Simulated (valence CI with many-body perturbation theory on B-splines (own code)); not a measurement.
# Forbidden lines of Cm⁸²⁺

Level of theory: relativistic CI+MBPT: four valence electrons over a frozen Dirac-Fock core [Ne], radial functions for each j: 11 s, 11 p, 9 d, 7 f, 5 g, 2 h, 1 i, with the one-electron correlation potential Σ1, the two-electron term Σ2, the three-electron term Σ3, Breit, model QED; selected CI, second order for the rest (own B-spline code, finite nucleus).

The last digits are not significant, and no measured levels were compared; by estimate large intervals hold to a few tenths of a per cent, small ones and those within an open d or f shell to about a per cent.

Lines 1 to 18 of 18 in falling wavelength, among levels below 3595.0 eV, chosen from the decays that carry over 1 % of a level's rate. Wavelengths and rates use the calculated energies. Electric multipoles are in the length gauge, E1 and E2 with the static RPA response of the core. Weak lines are less certain than strong ones. Lines between different terms over intervals too small for the method are left out, as are lines whose strength nearly cancels.

Levels are named by their leading jj configuration (3d3/2^4 stands for four electrons in 3d with j = 3/2), which in mixed levels can hold well under half, so a name can repeat and another be missing. Letters in brackets count levels of one name in rising energy.

```
λ vac (nm)                           Upper                   Lower  Type   A (s⁻¹)  Branch %
     1.010  (3s 3p1/2 3p3/2 3d5/2) J=4 [a]  (3s 3p1/2^2 3d5/2) J=3    M1  9.81e+09       7.4
    0.9911      (3s 3p1/2 3p3/2 3d3/2) J=0  (3s 3p1/2^2 3d3/2) J=1    M1  9.96e+09       3.7
    0.9888  (3s 3p1/2 3p3/2 3d3/2) J=1 [a]  (3s 3p1/2^2 3d3/2) J=1    M1  9.45e+09       1.3
    0.9841      (3s 3p1/2 3p3/2 3d5/2) J=5  (3s 3p1/2^2 3d5/2) J=3    E2  6.83e+08       1.6
    0.9750          (3s^2 3p3/2 3d5/2) J=4  (3s^2 3p1/2 3d5/2) J=3    M1  9.41e+09      44.7
    0.9750          (3s^2 3p3/2 3d5/2) J=4  (3s^2 3p1/2 3d5/2) J=3    E2  2.98e+08       1.4
    0.9725          (3s^2 3p3/2 3d5/2) J=4  (3s^2 3p1/2 3d5/2) J=2    E2  5.41e+08       2.6
    0.9660          (3s^2 3p1/2 3p3/2) J=1      (3s^2 3p1/2^2) J=0    M1  1.23e+10     100.0
    0.9574              (3s^2 3p3/2^2) J=2  (3s^2 3p1/2 3p3/2) J=2    M1  9.44e+09      17.3
    0.9574              (3s^2 3p3/2^2) J=2  (3s^2 3p1/2 3p3/2) J=2    E2  1.32e+09       2.4
    0.9571          (3s^2 3p1/2 3p3/2) J=2      (3s^2 3p1/2^2) J=0    E2  7.47e+08     100.0
    0.9487              (3s^2 3p3/2^2) J=2  (3s^2 3p1/2 3p3/2) J=1    M1  9.48e+09      17.4
    0.9487              (3s^2 3p3/2^2) J=2  (3s^2 3p1/2 3p3/2) J=1    E2  5.77e+08       1.1
    0.9370              (3s^2 3p3/2^2) J=0  (3s^2 3p1/2 3p3/2) J=2    E2  2.05e+09       4.8
    0.9287              (3s^2 3p3/2^2) J=0  (3s^2 3p1/2 3p3/2) J=1    M1  1.99e+10      46.9
    0.6695      (3s 3p1/2 3p3/2 3d3/2) J=4  (3s^2 3p1/2 3p3/2) J=2    E2  2.81e+09       2.4
    0.6624          (3s 3p1/2^2 3d3/2) J=2      (3s^2 3p1/2^2) J=0    E2  3.64e+09       3.1
    0.5706          (3s 3p1/2^2 3d5/2) J=2      (3s^2 3p1/2^2) J=0    E2  1.34e+10       1.2
```

Run time: the calculation behind this took 3.8 min on one thread of Arm Neoverse V1. The host was shared with other jobs, which can slow a run.
